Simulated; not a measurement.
Results of a calculation; reference values are marked as such.
Task: All-electron atom: Ts in [Rn] 5f14 6d10 7s2 7p5 (a chosen configuration; the ground configuration is not known). Code: a radial shooting solver on a logarithmic mesh with Libxc functionals. Model: scalar-relativistic Kohn-Sham, PBE, spin-unpolarised, spherical densities, finite nucleus; Fermi nuclear charge, rms radius 6.13 fm (estimated from 0.836 A^(1/3) + 0.57 fm). Some entries of the table are withheld. Estimate them.

| orbital | occ. | eigenvalue (Ry) | <r^2> (bohr^2) | <r> (bohr) |
|---|---|---|---|---|
| 1s | 2 | -15969.54 | 0.0001193 | 0.008966 |
| 2s | 2 | -3327.585 | 0.001723 | 0.03774 |
| 2p | 6 | -2412.364 | 0.001900 | 0.03921 |
| 3s | 2 | -902.4131 | 0.01134 | 0.09922 |
| 3p | 6 | -659.8467 | 0.01422 | 0.1105 |
| 3d | 10 | -526.3958 | 0.01228 | 0.1026 |
| 4s | 2 | (1) | 0.05058 | 0.2115 |
| 4p | 6 | -186.1712 | 0.06628 | 0.2416 |
| 4d | 10 | -135.5179 | 0.07172 | 0.2499 |
| 4f | 14 | -90.30826 | 0.06408 | 0.2361 |
| 5s | 2 | (2) | 0.1918 | 0.4142 |
| 5p | 6 | -46.03205 | 0.2641 | 0.4853 |
| 5d | 10 | -27.24458 | 0.3345 | 0.5439 |
| 6s | 2 | -15.14599 | 0.7506 | 0.8215 |
| 5f | 14 | -10.30353 | 0.4506 | 0.6251 |
| 6p | 6 | -7.57710 | 1.171 | 1.024 |
| 6d | 10 | -2.29246 | 2.065 | 1.349 |
| 7s | 2 | -1.80620 | 3.911 | 1.869 |
| 7p | 5 | -0.45274 | 9.317 | 2.854 |

Result: 
(1) 4s eigenvalue (Ry): -264.4774
(2) 5s eigenvalue (Ry): -72.39898

The run behind this needed 0.16 s on one thread (processor not recorded).
